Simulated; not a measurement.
A set of 12 reactions (substitution), with CCSD(T)/CBS values in kJ/mol:

| reaction | ΔE |
| --- | --- |
| `CCC(C)S` + `[OH][Y]([OH])[OH]` → `C[O][Y]([OH])[OH]` + `CC(C)S` | 56.2 |
| `B[Se]CC` + `[SiH3]N[AsH2]` → `C[AsH]N[SiH3]` + `B[Se]C` | -20.5 |
| `CCCOCC` + `CBO` → `CBOCC` + `CCCO` | 6.5 |
| `COC(C)F` + `C=N` → `C=NC(F)OC` + CH₄ | 5.9 |
| `C=COCCC` + `CNB(F)S` → `CN(C)B(F)S` + `C=COCC` | 21.3 |
| `[Cl][Ga-]1([Cl])[O]C=CC=[O+]1` + NH₃ → `N/C=C/C=O` + `[OH][Ga]([Cl])[Cl]` | 113.1 |
| `C=C(F)[SiH2]O` + `C=N` → `C=NC(=C)F` + `O[SiH3]` | 14.4 |
| `CC#CCCCC` + `NC(=O)[SiH2]Cl` → `CNC(=O)[SiH2]Cl` + `CC#CCCC` | 19.3 |
| `FC[CH](F)[GeH3]` + `OC(F)F` → `FCC(F)OC(F)F` + GeH₄ | 26.0 |
| `C=C[N]([GeH3])[SiH2]Cl` + `[GeH3][SeH]` → `C=C[Se][GeH3]` + `Cl[SiH2][NH][GeH3]` | -2.2 |
| `C#CCCC` + `[AlH2][SH]` → `CCC[S][AlH2]` + `C#C` | 34.6 |
| `CC(F)C(F)(F)CF` + `CB(O)O` → `CB(O)OCF` + `CC(F)C(F)F` | 24.8 |

Calculated with an electronic-structure code (gas phase, PBE0-D4/def2-TZVP geometries, no zero-point term in ΔE). CCSD(T)/CBS adds triple-zeta CCSD(T) − MP2 to the extrapolated MP2 energy (def2 sets, frozen cores). This one scheme is used for every species. Functionals use def2-TZVPP. B3LYP here is the variant with VWN-RPA as its local correlation; programs differ in this. Elements past krypton have def2 core potentials. For As, Ga, Ge, Se, Y outer-core shells are correlated without core-valence functions, which leaves a few kJ/mol of doubt a bond. Scalar relativity is left out up to krypton. Each species was taken in one conformer, which may not be the lowest.

Task: Give the mean, mean absolute and largest difference (level minus CCSD(T)/CBS, kJ/mol) for: r2SCAN-D4, ωB97X-V, PBE, r2SCAN, PBE0, B3LYP, MP2/def2-TZVPP, SCS-MP2/def2-TZVPP, CCSD/def2-TZVPP, HF/def2-QZVPP, SCS-MP2/def2-QZVPP, HF/CBS(def2), MP2/CBS(def2), CCSD/CBS(def2). (An estimate is asked.)

Result: Computed: 
| level | mean | mean absolute | largest |
| --- | --- | --- | --- |
| r2SCAN-D4 | -2.5 | 4.5 | -12.4 |
| ωB97X-V | -1.4 | 3.7 | -9.9 |
| PBE | -4.9 | 6.5 | -25.2 |
| r2SCAN | -2.8 | 4.6 | -12.8 |
| PBE0 | -2.9 | 5.5 | -13.4 |
| B3LYP | -4.9 | 7.1 | -19.7 |
| MP2/def2-TZVPP | -0.7 | 2.1 | -4.4 |
| SCS-MP2/def2-TZVPP | -1.9 | 2.7 | -4.6 |
| CCSD/def2-TZVPP | -0.6 | 2.4 | -6.9 |
| HF/def2-QZVPP | -3.4 | 8.2 | -24.1 |
| SCS-MP2/def2-QZVPP | -1.5 | 1.8 | -7.4 |
| HF/CBS(def2) | -3.4 | 8.2 | -24.2 |
| MP2/CBS(def2) | 0.2 | 2.7 | 6.8 |
| CCSD/CBS(def2) | 0.3 | 1.5 | -3.1 |

The largest T1 diagnostic in the set is 0.016, for `[Cl][Ga-]1([Cl])[O]C=CC=[O+]1` (customary mark 0.02).

CCSD(T)/CBS is a level of theory with its own doubt, and the functionals carry their triple-zeta basis error, so these figures describe this set and don't rank the functionals.

Wall times of runs on species here (4 to 19 atoms): PBE0-D4/def2-TZVPP single point (47 runs), 0.25 to 12 s each on 2 to 4 threads, plus one NVIDIA H100 GPU for 10 of the runs; wB97X-V/def2-TZVPP single point (47 runs), 0.75 to 19 s each on 2 to 4 threads, plus one NVIDIA H100 GPU for 10 of the runs; MP2/def2-QZVPP single point (39 runs), 3.4 to 46 s each on 2 to 4 threads, plus one NVIDIA H100 GPU for 10 of the runs; PBE0-D4/def2-TZVP vibrational analysis (32 runs), 1.7 s to 5 min each on 2 to 4 threads, plus one NVIDIA H100 GPU for 2 of the runs. They ran on various AMD EPYC, Arm Neoverse and Intel Xeon processors (where recorded). Some hosts and some GPUs were shared, and the program was a development build.
